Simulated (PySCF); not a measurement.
**Spinor energies of Cm⁶⁶⁺ (curium, charge +66)**

Start: [Ar] 3d10 4s2. Calculated with PySCF 2.14 in an even-tempered Gaussian basis (15 s from 13 bohr⁻², ratio 2.8; 14 p from 17 bohr⁻², ratio 2.8; 8 d from 29 bohr⁻², ratio 2.8; 4 f from 65 bohr⁻², ratio 3): generalised Hartree-Fock with the X2C-1e Hamiltonian and a Gaussian nucleus; one run each with spin-orbit coupling (SO) switched off, then screened by Boettger's factors.

```tsv
spinor shell	electrons	ε, spin-free (eV)	ε, screened SO (eV)	weight of nominal j (screened SO)	rms radius, screened SO (bohr)
1s1/2	2	-133405.4	-133308.1	1.000	0.0143
2s1/2	2	-28955.5	-28926.2	1.000	0.0578
2p1/2	2	-24530.8	-28077.8	1.000	0.0482
2p3/2	4	-24530.8	-23316.4	1.000	0.0583
3s1/2	2	-10403.9	-10395.8	1.000	0.146
3p1/2	2	-9157.1	-10023.9	1.000	0.138
3p3/2	4	-9157.1	-8851.9	1.000	0.156
3d3/2	4	-8163.4	-8303.8	1.000	0.134
3d5/2	6	-8163.4	-8068.3	1.000	0.139
4s1/2	2	-5087.4	-5085.6	1.000	0.300
```

```tsv
quantity	spin-free	screened SO
E (hartree)	-27277.66440	-27386.47744
M_J	0	0
⟨J²⟩	0.000	0.000
⟨L²⟩	0.000	0.209
⟨S²⟩	0.000	0.209
```

Breit and QED terms are absent; they matter most for the inner s and p1/2 levels.

Densities and radii are taken from the X2C orbitals without a picture-change correction, which distorts them close to the nucleus.

Without spin-orbit coupling the j labels of p, d and f shells carry no meaning; the spin-free column gives the mean over the occupied spinors of each nl shell.
